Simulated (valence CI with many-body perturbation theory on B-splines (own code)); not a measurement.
**Ts⁸⁵⁺: electric-dipole lines**

Calculated by configuration interaction combined with many-body perturbation theory (CI+MBPT): four valence electrons over a frozen Dirac-Fock core [Ar] 3d10, a basis of 11 s, 11 p, 9 d, 7 f, 5 g, 2 h, 1 i functions for each j, with the one-electron correlation potential Σ1, the two-electron term Σ2, the three-electron term Σ3, Breit, model QED; selected CI, second order for the rest (own B-spline code, finite nucleus).

The last digits are not significant, and no measured levels were compared; by estimate large intervals hold to a few tenths of a per cent, small ones and those within an open d or f shell to about a per cent. The start configuration was taken from a lighter ion of the sequence.

Lines 51 to 100 of 288 in falling wavelength, among levels below 248.66 Ry, chosen from the strongest by gf and those to the six lowest levels. Wavelengths and rates use the calculated energies. Electric multipoles are in the length gauge, E1 and E2 with the static RPA response of the core. Weak lines are less certain than strong ones. Lines between different terms over intervals too small for the method are left out, as are lines whose strength nearly cancels. Where a level lies close to another of its J and parity, the split of strength between their lines is uncertain. The highest levels of a list are the least certain.

Levels are named by their leading jj configuration (3d3/2^4 stands for four electrons in 3d with j = 3/2), which in mixed levels can hold well under half, so a name can repeat and another be missing. Letters in brackets count levels of one name in rising energy.

| λ vac (Å) | Upper | Lower | A (s⁻¹) | log gf | Branch % |
| --- | --- | --- | --- | --- | --- |
| 40.57 | (4p1/2^2 4p3/2 4d3/2) J=2 | (4p1/2^2 4p3/2^2) J=2 | 8.44e+10 | -0.98 | 0.4 |
| 40.27 | (4s^2 4p1/2 4d3/2) J=2 | (4s^2 4p1/2 4p3/2) J=2 | 7.54e+10 | -1.04 | 93.8 |
| 39.39 | (4s^2 4p1/2 4d3/2) J=2 | (4s^2 4p1/2 4p3/2) J=1 | 4.95e+09 | -2.24 | 6.2 |
| 39.08 | (4s 4p1/2^2 4d3/2) J=1 | (4s 4p1/2^2 4p3/2) J=2 | 2.33e+10 | -1.80 | 11.1 |
| 38.09 | (4s 4p1/2^2 4d3/2) J=2 | (4s 4p1/2^2 4p3/2) J=2 | 8.56e+10 | -1.03 | 36.7 |
| 36.69 | (4s^2 4p3/2 4f5/2) J=4 | (4s^2 4p3/2 4d5/2) J=4 | 5.29e+10 | -1.02 | 0.1 |
| 35.95 | (4s^2 4p1/2 4d3/2) J=1 | (4s^2 4p1/2 4p3/2) J=2 | 1.55e+08 | -4.05 | 0.0 |
| 35.25 | (4s^2 4p1/2 4d3/2) J=1 | (4s^2 4p1/2 4p3/2) J=1 | 5.84e+10 | -1.49 | 0.1 |
| 31.14 | (4s 4p1/2^2 4f7/2) J=3 | (4s 4p1/2^2 4d5/2) J=2 | 8.05e+11 | -0.09 | 80.0 |
| 30.84 | (4s^2 4p1/2 4f7/2) J=4 | (4s^2 4p1/2 4d5/2) J=3 | 8.18e+11 | 0.02 | 99.8 |
| 30.71 | (4s^2 4p1/2 4f7/2) J=3 | (4s^2 4p1/2 4d5/2) J=2 | 9.41e+11 | -0.03 | 92.4 |
| 30.59 | (4s 4p1/2^2 4f7/2) J=4 | (4s 4p1/2^2 4d5/2) J=3 | 7.48e+11 | -0.03 | 84.2 |
| 27.57 | (4s 4p1/2^2 4d5/2) J=3 | (4s^2 4p1/2 4d3/2) J=2 | 8.60e+08 | -3.16 | 0.0 |
| 26.68 | (4s 4p1/2^2 4d5/2) J=2 | (4s^2 4p1/2 4d3/2) J=2 | 1.89e+09 | -3.00 | 0.1 |
| 24.18 | (4s 4p1/2 4p3/2 4d5/2) J=1 [a] | (4s 4p1/2 4p3/2^2) J=1 [b] | 4.48e+11 | -0.93 | 11.5 |
| 23.83 | (4s 4p1/2 4p3/2 4d5/2) J=2 [b] | (4s 4p1/2 4p3/2^2) J=2 [b] | 1.08e+12 | -0.34 | 8.7 |
| 23.81 | (4s 4p1/2 4p3/2 4d5/2) J=2 [b] | (4s 4p1/2 4p3/2^2) J=1 [a] | 2.99e+11 | -0.90 | 2.4 |
| 23.60 | (4s^2 4p3/2 4f5/2) J=3 | (4s^2 4p3/2 4d3/2) J=3 | 8.02e+11 | -0.33 | 2.4 |
| 23.48 | (4s 4p1/2 4p3/2 4d5/2) J=1 [b] | (4s 4p1/2 4p3/2^2) J=1 [b] | 5.58e+11 | -0.86 | 2.3 |
| 23.34 | (4s 4p1/2 4p3/2 4d5/2) J=1 [b] | (4s 4p1/2 4p3/2^2) J=2 [b] | 4.46e+11 | -0.96 | 1.9 |
| 23.33 | (4s 4p1/2 4p3/2 4d5/2) J=3 [a] | (4s 4p1/2 4p3/2^2) J=3 | 1.57e+11 | -1.05 | 3.4 |
| 23.26 | (4s 4p1/2 4p3/2 4d5/2) J=1 [a] | (4s 4p1/2 4p3/2^2) J=0 | 1.05e+12 | -0.59 | 26.8 |
| 23.26 | (4s 4p1/2^2 4d5/2) J=2 | (4s 4p1/2^2 4p3/2) J=1 | 2.41e+12 | -0.01 | 80.5 |
| 23.21 | (4s^2 4p1/2 4f5/2) J=2 | (4s^2 4p1/2 4d3/2) J=1 | 1.59e+12 | -0.19 | 78.0 |
| 23.15 | (4s^2 4p3/2 4d5/2) J=2 | (4s^2 4p3/2^2) J=2 | 2.01e+12 | -0.09 | 93.7 |
| 23.02 | (4s^2 4p1/2 4d5/2) J=2 | (4s^2 4p1/2 4p3/2) J=2 | 3.70e+11 | -0.83 | 11.5 |
| 23.01 | (4s^2 4p3/2 4f5/2) J=2 | (4s^2 4p3/2 4d3/2) J=2 | 1.58e+12 | -0.20 | 4.6 |
| 22.99 | (4s 4p1/2 4p3/2 4d5/2) J=3 [b] | (4s 4p1/2 4p3/2^2) J=3 | 1.94e+12 | 0.03 | 17.1 |
| 22.99 | (4s 4p1/2 4p3/2 4d5/2) J=2 [a] | (4s 4p1/2 4p3/2^2) J=2 [a] | 1.95e+12 | -0.11 | 19.8 |
| 22.96 | (4s 4p1/2 4p3/2 4d5/2) J=1 [c] | (4s 4p1/2 4p3/2^2) J=1 [b] | 8.00e+11 | -0.72 | 3.9 |
| 22.95 | (4s 4p1/2 4p3/2 4d5/2) J=0 | (4s 4p1/2 4p3/2^2) J=1 [b] | 2.89e+12 | -0.64 | 44.2 |
| 22.90 | (4s^2 4p1/2 4d5/2) J=3 | (4s^2 4p1/2 4p3/2) J=2 | 2.77e+12 | 0.18 | 100.0 |
| 22.86 | (4s 4p1/2 4p3/2 4d5/2) J=2 [c] | (4s 4p1/2 4p3/2^2) J=1 [b] | 7.31e+11 | -0.54 | 1.8 |
| 22.82 | (4s 4p1/2^2 4d5/2) J=3 | (4s 4p1/2^2 4p3/2) J=2 | 2.65e+12 | 0.16 | 96.1 |
| 22.80 | (4s 4p1/2 4p3/2 4d5/2) J=1 [c] | (4s 4p1/2 4p3/2^2) J=1 [a] | 2.34e+12 | -0.26 | 11.5 |
| 22.79 | (4s 4p1/2 4p3/2 4d5/2) J=4 [b] | (4s 4p1/2 4p3/2^2) J=3 | 1.47e+12 | 0.01 | 13.6 |
| 22.77 | (4s^2 4p3/2 4f5/2) J=1 | (4s^2 4p3/2 4d3/2) J=1 | 2.04e+12 | -0.32 | 7.8 |
| 22.73 | (4s^2 4p3/2 4d5/2) J=1 | (4s^2 4p3/2^2) J=0 | 3.09e+12 | -0.14 | 83.8 |
| 22.73 | (4s^2 4p1/2 4d5/2) J=2 | (4s^2 4p1/2 4p3/2) J=1 | 2.86e+12 | 0.04 | 88.5 |
| 22.72 | (4s 4p1/2 4p3/2 4d5/2) J=2 [c] | (4s 4p1/2 4p3/2^2) J=2 [b] | 5.31e+11 | -0.69 | 1.3 |
| 22.70 | (4s 4p1/2 4p3/2 4d5/2) J=2 [c] | (4s 4p1/2 4p3/2^2) J=1 [a] | 1.63e+12 | -0.20 | 4.1 |
| 22.70 | (4s 4p1/2 4p3/2 4d5/2) J=2 [b] | (4s 4p1/2 4p3/2^2) J=3 | 5.50e+11 | -0.67 | 4.4 |
| 22.68 | (4s^2 4d3/2 4d5/2) J=1 | (4s^2 4p3/2 4d3/2) J=0 | 2.48e+12 | -0.24 | 4.8 |
| 22.67 | (4s 4p1/2 4p3/2 4d5/2) J=2 [d] | (4s 4p1/2 4p3/2^2) J=1 [b] | 2.93e+12 | 0.05 | 6.0 |
| 22.65 | (4s 4p1/2 4p3/2 4d5/2) J=3 [d] | (4s 4p1/2 4p3/2^2) J=2 [b] | 4.45e+12 | 0.38 | 11.0 |
| 22.64 | (4s^2 4d3/2 4d5/2) J=2 | (4s^2 4p3/2 4d3/2) J=1 | 3.12e+12 | 0.08 | 6.9 |
| 22.61 | (4s 4p1/2 4p3/2 4d5/2) J=1 [b] | (4s 4p1/2 4p3/2^2) J=0 | 1.72e+12 | -0.40 | 7.1 |
| 22.60 | (4s^2 4d3/2 4d5/2) J=3 | (4s^2 4p3/2 4d3/2) J=2 | 3.99e+12 | 0.33 | 8.6 |
| 22.55 | (4s 4p1/2 4p3/2 4d5/2) J=3 [a] | (4s 4p1/2 4p3/2^2) J=2 [a] | 3.42e+12 | 0.26 | 75.1 |
| 22.55 | (4s 4p1/2^2 4f5/2) J=2 | (4s 4p1/2^2 4d3/2) J=2 | 2.62e+11 | -1.00 | 10.8 |

Cost: the run behind this took 4.7 min (wall time) on one thread of AMD EPYC 7R43 (Zen 3). The host was shared with other jobs.
